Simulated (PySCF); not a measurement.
Cl6Sc2, neutral, multiplicity 1. Atoms are numbered in the order given.

```xyz
8

Sc     0.0000     0.0000     1.7867
Sc     0.0000     0.0000    -1.7867
Cl    -1.7292     0.0000     0.0000
Cl     0.0000     1.9152     2.9796
Cl     0.0000    -1.9152     2.9796
Cl     1.7292     0.0000     0.0000
Cl     0.0000     1.9152    -2.9796
Cl     0.0000    -1.9152    -2.9796
```
Charge 0, spin multiplicity 1.

Coordinates come from a B3LYP-D3(BJ)/def2-SVP optimisation.

Computed with TDA-CAM-B3LYP/def2-SVPD in PySCF.

Vertical excitations. Gas-phase values at a fixed geometry. State labels are in the subgroup D2h.

Computed lowest excited states:
```
state  symmetry  energy (eV)  λ (nm)      f                                                                 main pairs
-----  --------  -----------  ------  -----  -------------------------------------------------------------------------
S1          B2u         5.01     248  0.002                                         HOMO→LUMO 79 %, HOMO−1→LUMO+3 16 %
S2          B3g         5.07     245  0.000                                         HOMO−1→LUMO 76 %, HOMO→LUMO+3 19 %
S3          B1g         5.21     238  0.000                                       HOMO−2→LUMO 81 %, HOMO−5→LUMO+3 15 %
S4          B2g         5.33     233  0.000                      HOMO→LUMO+1 52 %, HOMO−1→LUMO+4 32 %, HOMO−4→LUMO 9 %
S5          B3u         5.34     232  0.002  HOMO−1→LUMO+1 38 %, HOMO→LUMO+4 27 %, HOMO−3→LUMO 24 %, HOMO−4→LUMO+3 8 %
S6           Au         5.34     232  0.000                                       HOMO−5→LUMO 72 %, HOMO−2→LUMO+3 22 %
T1          B2u         4.97     250      0                                         HOMO→LUMO 76 %, HOMO−1→LUMO+3 19 %
T2          B3g         5.02     247      0                                         HOMO−1→LUMO 71 %, HOMO→LUMO+3 23 %
```
Triplets are in the Tamm–Dancoff approximation.
